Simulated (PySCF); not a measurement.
**CH6AsFGe: core ionisation energies**

Compound: CH₆AsFGe.
Structure used (PBE0-D3(BJ)/def2-SVP), in Å, numbered top down from 1:
```
atom  x, y, z in Å
F1    -1.0015   -1.6760    1.0777
C2    -1.2701   -0.8349    0.0211
Ge3   -0.2425    0.8383    0.2466
As4    2.1212    0.3541    0.4570
H5    -2.3540   -0.6294   -0.0118
H6    -0.9859   -1.3329   -0.9214
H7    -0.7181    1.5471    1.5289
H8    -0.4913    1.7577   -0.9671
H9     1.7969   -0.9271    1.2192
H10    2.1304   -0.3828   -0.8807
```

Theory: delta-SCF UKS SCAN, pcX-2 on the ionised atom, pcseg-1 elsewhere, spin-free X2C (PySCF). Vertical ΔSCF values, vacuum level as zero.

Task: List the computed XPS lines with their assignment.

Result: 
```json
{"atom(s)": "F1", "bonded to": "C", "level": "F 1s", "binding energy (eV)": "692.42", "count": "1"}
{"atom(s)": "C2", "bonded to": "F, 2 H and Ge", "level": "C 1s", "binding energy (eV)": "292.55", "count": "1"}
```

Task: What is the longest wavelength that can ionise F 1s of F1 vertically?

Result: λ = hc/E = 12398.42 eV Å / 692.42 eV = 17.906 Å.

No level of arsenic or germanium is listed. One conformer (not necessarily the lowest) at the PBE0-D3(BJ)/def2-SVP geometry, without solvent, vibrations or thermal averaging.

Time and hardware: the PySCF run behind this (10 atoms in its input) took 13 s on one thread (processor not recorded).
